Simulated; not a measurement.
The numbers below are computed, except where a source is named.
Es V, 95 electrons, occupied as [Hg] 5f9 6p4 6d2 (not the ground configuration).

Level of theory: Dirac Kohn-Sham, LDA (Slater exchange, Perdew-Wang correlation), spin-unpolarised, spherical densities, finite nucleus; open shells fill j = l - 1/2 first; Fermi nuclear charge, rms radius 5.85 fm (estimated from 0.836 A^(1/3) + 0.57 fm) (a radial shooting solver on a logarithmic mesh with Libxc functionals).

Energy parts (hartree):
total: -33948.0453
kinetic: 43370.5715
electron-nucleus: -89144.5921
Hartree: 12357.3540
exchange-correlation: -531.3786

Orbitals (lengths in bohr, moments of r in powers of bohr; <r^-3> diverges for s and p1/2; r(90%) holds 90 % of the orbital's charge):
orbital  occ.  eigenvalue (hartree)  r(90%)  <r^-3>   <1/r>      <r>
1s1/2       2             -5091.265  0.0228       -   140.4  0.01221
2s1/2       2             -980.0202  0.0802       -   36.15  0.05035
2p1/2       2             -949.1941  0.0689       -   36.22  0.04026
2p3/2       4             -745.4867  0.0838   46260   24.82  0.05149
3s1/2       2             -254.4536   0.195       -   13.03   0.1316
3p1/2       2             -239.9958   0.187       -   12.97   0.1229
3p3/2       4             -192.1701   0.214   11850   9.936   0.1430
3d3/2       4             -169.2177   0.191    2126   9.843   0.1227
3d5/2       6             -159.9486   0.198    1562   9.282   0.1285
4s1/2       2             -68.85737   0.407       -   5.596   0.2841
4p1/2       2             -62.12527   0.408       -   5.495   0.2809
4p3/2       4             -49.19130   0.461    3256   4.452   0.3195
4d3/2       4             -38.49277   0.463   557.6   4.281   0.3134
4d5/2       6             -36.18269   0.479   397.2   4.083   0.3245
4f5/2       6             -22.07263   0.473   102.6   3.843   0.3076
4f7/2       8             -21.43491   0.480   94.97   3.769   0.3129
5s1/2       2             -17.22861   0.815       -   2.543   0.5780
5p1/2       2             -14.45089   0.846       -   2.433   0.5953
5p3/2       4             -11.10288   0.961   838.3   2.035   0.6762
5d3/2       4              -7.01582    1.07   123.1   1.819   0.7392
5d5/2       6              -6.51615    1.11   86.10   1.740   0.7665
6s1/2       2              -3.89442    1.76       -   1.088    1.242
6p1/2       2              -3.02537    1.94       -  0.9834    1.358
6p3/2       2              -2.42512    2.24   144.9  0.8236    1.573
5f5/2       6              -2.02608    1.60   12.75   1.274    1.030
5f7/2       3              -1.95033    1.64   11.54   1.243    1.055
6d3/2       2              -1.40894    2.95   14.15  0.6241    2.032
6d5/2       0              -1.35215    3.06   9.813  0.5990    2.108
7s1/2       0              -1.30111    3.76       -  0.4783    2.693
7p1/2       0              -1.06192    4.23       -  0.4262    3.018
7p3/2       0              -0.93304    4.72   33.32  0.3796    3.371

The highest occupied level is 6d3/2 at -38.339 eV. The density falls to 0.001 e/bohr^3 at r = 3.53 bohr. Summed over all electrons, <r^2> = 47.93 bohr^2, which gives a Langevin (diamagnetic) susceptibility term of -38 x 10^-6 cm^3/mol.

Run time: the calculation behind this took 0.28 s on one thread (processor not recorded).
